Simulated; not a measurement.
Geometry optimisation, DFT PBE-D3(BJ), scalar-relativistic, plane waves, PAW.

Input:

```yaml
crystal:
  lattice:
    - [7.53, 0.0, 0.0]
    - [-3.765, 6.521171, 0.0]
    - [0.0, 0.0, 13.0]
  atoms:
    - { symbol: B, position: [0.0, 0.0, 0.0769231] }
    - { symbol: "N", position: [0.2222222, 0.1111111, 0.0769231] }
    - { symbol: B, position: [0.0, 0.3333333, 0.0769231] }
    - { symbol: "N", position: [0.2222222, 0.4444444, 0.0769231] }
    - { symbol: B, position: [0.0, 0.6666667, 0.0769231] }
    - { symbol: "N", position: [0.2222222, 0.7777778, 0.0769231] }
    - { symbol: B, position: [0.3333333, 0.0, 0.0769231] }
    - { symbol: "N", position: [0.5555556, 0.1111111, 0.0769231] }
    - { symbol: B, position: [0.3333333, 0.3333333, 0.0769231] }
    - { symbol: "N", position: [0.5555556, 0.4444444, 0.0769231] }
    - { symbol: B, position: [0.3333333, 0.6666667, 0.0769231] }
    - { symbol: "N", position: [0.5555556, 0.7777778, 0.0769231] }
    - { symbol: B, position: [0.6666667, 0.0, 0.0769231] }
    - { symbol: "N", position: [0.8888889, 0.1111111, 0.0769231] }
    - { symbol: B, position: [0.6666667, 0.3333333, 0.0769231] }
    - { symbol: "N", position: [0.8888889, 0.4444444, 0.0769231] }
    - { symbol: B, position: [0.6666667, 0.6666667, 0.0769231] }
    - { symbol: "N", position: [0.8888889, 0.7777778, 0.0769231] }
    - { symbol: C, position: [0.9510242, 0.723503, 0.1915385] }
    - { symbol: O, position: [0.9510242, 0.723503, 0.2807692] }
basis:
  ecutwfc: 420.0
kpoints:
  mp_grid: { grid: [2, 2, 1] }
hamiltonian:
  xc: pbe
  dispersion: d3bj
scf:
  occupations: { method: gaussian, width: 0.05 }
  lower_state_search: "off"
relax:
  f_tol: 0.03
  max_steps: 60
  adjacent_minimum: "off"
```

Launched with:

```bash
$ dft run input.yaml --threads 1 --pin off --max-ram 3072MiB --backend cpu --events-out ev --progress --plain --runs-dir out
```

Where does it end, and by what steps?

The run converged. The force dipped under the threshold on the way, but the program's further checks kept it going. Limits of this set-up: slab without dipole correction. After 28 steps the energy has fallen by 3.930 eV; C19 moved furthest, 1.96 Å. Parted: B5–C19, N18–C19.

```tsv
step	energy less start (eV)	largest force component (eV/Å)	accepted
0	0.0000	5.214	yes
1	-1.7315	4.295	yes
2	-2.3883	5.210	yes
3	-2.7548	3.938	yes
4	-2.9454	1.303	yes
5	-3.0877	1.031	yes
6	-3.3999	1.550	yes
7	-3.6457	1.685	yes
8	-3.8404	0.610	yes
9	-3.8864	1.460	yes
10	-3.8966	0.741	yes
11	-3.9147	0.274	yes
12	-3.9164	0.239	yes
13	-3.8736	0.736	no
14	-3.9201	0.157	yes
15	-3.9213	0.023	yes
16	-3.9213	0.023	yes
17	-3.9183	0.965	no
18	-3.9228	0.025	yes
19	-3.9240	0.245	yes
20	-3.9246	0.192	yes
21	-3.9260	0.178	yes
22	-3.9261	0.190	yes
23	-3.9278	0.245	yes
24	-3.7862	4.410	no
25	-3.9291	0.020	yes
26	-3.9284	0.436	no
27	-3.9295	0.055	yes
28	-3.9300	0.010	yes
```

```xyz
20
Lattice="7.5300 0.0000 0.0000 -3.7650 6.5212 0.0000 0.0000 0.0000 13.0000" Properties=species:S:1:pos:R:3
B -0.052 0.044 0.876
N 1.204 0.769 0.879
B -1.306 2.218 0.877
N -0.051 2.942 0.876
B -2.562 4.392 0.862
N -1.307 5.116 0.871
B 2.458 0.044 0.876
N 3.713 0.769 0.880
B 1.203 2.218 0.880
N 2.459 2.942 0.879
B -0.051 4.391 0.878
N 1.203 5.116 0.880
B 4.969 0.044 0.880
N 6.224 0.769 0.880
B 3.713 2.218 0.876
N 4.968 2.943 0.870
B 2.458 4.392 0.876
N 3.714 5.116 0.867
C 5.396 4.068 4.073
O 4.406 4.575 4.305
```

Time of the run: 2.9 min on 1 thread of Intel(R) Xeon(R) Platinum 8488C (Sapphire Rapids) (shared host), peak memory 0.81 GiB.
